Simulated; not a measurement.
The numbers below are computed, except where a source is named.
Question: Species: neutral curium. Configuration: [Rn] 5f7 6d1 7s2. Code: a radial shooting solver on a logarithmic mesh with Libxc functionals. Model: Dirac Kohn-Sham, XLYP, spin-unpolarised, spherical densities, point nucleus; open shells are shared between the two j in proportion to 2j + 1. Some entries of the table are withheld. Estimate them.

orbital  occ.  eigenvalue (hartree)  <r> (bohr)
1s1/2       2             -4728.168     0.01278
2s1/2       2             -897.6241     0.05281
2p1/2       2             -866.3614     0.04253
2p3/2       4             -691.9427     0.05333
3s1/2       2             -229.7397      0.1378
3p1/2       2             -215.5976         (1)
3p3/2       4             -174.9538         (2)
3d3/2       4             -153.0802      0.1278
3d5/2       6             -145.0501      0.1334
4s1/2       2             -60.06777      0.2984
4p1/2       2             -53.63033      0.2961
4p3/2       4             -42.80601      0.3337
4d3/2       4             -32.71980      0.3287
4d5/2       6             -30.76165      0.3397
4f5/2       6                   (3)      0.3250
4f7/2       8                   (4)      0.3304
5s1/2       2             -13.68035      0.6134
5p1/2       2             -11.10364      0.6349
5p3/2       4              -8.40475      0.7147
5d3/2       4              -4.65663      0.7894
5d5/2       6              -4.25402      0.8171
6s1/2       2              -2.04092       1.346
6p1/2       2                   (5)         (6)
6p3/2       4                   (7)         (8)
5f5/2       3                   (9)       1.216
5f7/2       4                  (10)       1.259
7s1/2       2              -0.16298       3.835
6d3/2     0.4              -0.08308       3.063
6d5/2     0.6              -0.06234       3.368

Answer: 
(1) 3p1/2 <r> (bohr): 0.1292
(2) 3p3/2 <r> (bohr): 0.1486
(3) 4f5/2 eigenvalue (hartree): -17.48065
(4) 4f7/2 eigenvalue (hartree): -16.95196
(5) 6p1/2 eigenvalue (hartree): -1.28001
(6) 6p1/2 <r> (bohr): 1.502
(7) 6p3/2 eigenvalue (hartree): -0.84365
(8) 6p3/2 <r> (bohr): 1.761
(9) 5f5/2 eigenvalue (hartree): -0.26415
(10) 5f7/2 eigenvalue (hartree): -0.21295

The calculation behind this took 0.35 s (wall time) on one thread (processor not recorded).
